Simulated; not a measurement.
Reactions of C3H8OSi, SMILES `CC=C(O)[SiH3]`.

Program: an electronic-structure code. Geometries: PBE0-D4/def2-TZVP. ΔE: electronic, gas phase. CCSD(T)/CBS is the MP2 limit (def2-TZVPP, def2-QZVPP) plus CCSD(T) − MP2 in def2-TZVPP, frozen cores. This one scheme is used for every species, atoms too. Double bonds are as drawn, so ΔE can hold a change between cis and trans. DFT in def2-TZVPP. No spin–orbit coupling; open shells (•) take unrestricted orbitals. Spin–orbit coupling would lower the free atoms: a little for C, O, Si. One conformer a species, not always the lowest.

```csv
reaction,ωB97X-V (kJ/mol),CCSD(T)/CBS(def2) (kJ/mol)
`C/C=C(\O)[SiH3]` → `OC1([SiH3])CC1`,35,49
`C/C=C(\O)[SiH3]` + H–F → `C/C=C(\F)[SiH3]` + H₂O,0,6
`C/C=C(\O)[SiH3]` → `C1C[SiH2]CO1`,-41,-28
`C/C=C(\O)[SiH3]` + NH₃ → `C/C=C(\N)O` + SiH₄,22,33
`C/C=C(\O)[SiH3]` + H₂ → `C=C(O)[SiH3]` + CH₄,-58,-57
`C/C=C(\O)[SiH3]` → `CC[Si]OC`,-46,-49
`C/C=C(\O)[SiH3]` + `C/N=C\N` → `C/N=C/N[SiH3]` + `C/C=C/O`,-69,-69
`C/C=C(\O)[SiH3]` → `CC(C)O[SiH]`,-46,-49
`C/C=C(\O)[SiH3]` → 3 C• + 8 H• + O• + Si•,4913,4904
`C/C=C(\O)[SiH3]` → `O[SiH]1CCC1`,-190,-189
```

Largest T1 diagnostic: 0.014, for `CC(C)O[SiH]`.

Wall-clock times of runs on species here (2 to 13 atoms): PBE0-D4/def2-TZVPP single point (18 runs), 0.05 to 4.5 s each; CCSD(T)/def2-TZVPP single point (18 runs), 0.1 s to 3.7 min each. They ran on 2 to 4 threads of various AMD EPYC, Arm Neoverse and Intel Xeon processors (where recorded). Some hosts were shared, and the program was a development build.
